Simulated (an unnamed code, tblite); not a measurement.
Onium cations: gap (eV) at several levels, gas phase, relaxed structures; the unnamed code, xTB through tblite. Core potentials for I in the def2 sets, no spin–orbit coupling. A dash marks a value that wasn't run or was left out as unsound. The structures are stationary points that may keep the symmetry of their start.

```
                                          species    state            geometry  GFN1-xTB  GFN2-xTB  PBE-D4/def2-SVP  r2SCAN-D4/def2-TZVP  PBE0-D4/def2-SVP  PBE0-D4/def2-TZVP
           1-ethyl-3-methylimidazolium (C6H11N2⁺)  singlet  r2SCAN-D4/def2-SVP      4.58      4.78             5.15                 5.43              7.21               7.11
                         dibenziodolium (C12H8I⁺)  singlet     PBE-D4/def2-SVP      2.60      2.60             2.19                 2.48              3.90               3.90
                      diphenyliodonium (C12H10I⁺)  singlet     PBE-D4/def2-SVP      3.52      3.54             3.52                 3.84              5.34               5.32
          bis(4-fluorophenyl)iodonium (C12H8F2I⁺)  singlet  r2SCAN-D4/def2-SVP      3.36      3.35             3.30                 3.66              5.19               5.19
                      N-butylpyridinium (C9H14N⁺)  singlet     PBE-D4/def2-SVP      2.62      2.02             3.60                 4.13              5.88               5.96
           1-butyl-3-methylimidazolium (C8H15N2⁺)  singlet    PBE0-D4/def2-SVP      4.05      3.53             5.07                 5.37              7.16               7.06
      (4-methoxyphenyl)phenyliodonium (C13H12IO⁺)  singlet     PBE-D4/def2-SVP      2.91      2.73             2.70                 3.06              4.54               4.57
               methyldiphenylsulfonium (C13H13S⁺)  singlet    PBE0-D4/def2-SVP      3.98      3.93             4.27                 4.47              6.11               5.99
        phenacyltetrahydrothiophenium (C12H15OS⁺)  singlet     PBE-D4/def2-SVP      2.99      2.88             3.34                 3.60              5.20               5.15
          N-butyl-N-methylpyrrolidinium (C9H20N⁺)  singlet  r2SCAN-D4/def2-SVP      7.68      7.54             7.34                 7.99              9.70               9.41
       tris(4-fluorophenyl)sulfonium (C18H12F3S⁺)  singlet     PBE-D4/def2-SVP      3.77      3.67             3.89                    –              5.75               5.64
(4-phenylthiophenyl)diphenylsulfonium (C24H19S2⁺)  singlet     PBE-D4/def2-SVP      2.51      2.23             2.79                 3.03              4.57               4.50
```

Over the 11 species that have every level, the mean is 3.71 at GFN1-xTB, 3.56 at GFN2-xTB, 3.93 at PBE-D4/def2-SVP, 4.28 at r2SCAN-D4/def2-TZVP, 5.89 at PBE0-D4/def2-SVP, 5.83 at PBE0-D4/def2-TZVP. Orbital gaps grow with the share of exact exchange and aren't one observable across functionals.

Run times: 168 timed runs behind this (inputs of 19 to 45 atoms), on 1 to 8 threads of various AMD EPYC, Arm Neoverse and Intel Xeon processors, plus one NVIDIA H100 GPU for 7 of the runs. Of these: r2SCAN-D4/def2-TZVP single point in the unnamed code (11 runs, 19 to 45 atoms), 8 to 50 s each on 2 to 6 threads, plus one NVIDIA H100 GPU for one of the runs; PBE0-D4/def2-TZVP single point in the unnamed code (22 runs, 19 to 45 atoms), 6.5 s to 2.4 min each on 2 to 8 threads, plus one NVIDIA H100 GPU for 3 of the runs; PBE0-D4/def2-SVP relaxation in the unnamed code (2 runs, 25 to 27 atoms), 41 s to 8.9 min each on 4 threads. The hosts and some GPUs were shared, so the times are rough. The unnamed code was a development build.
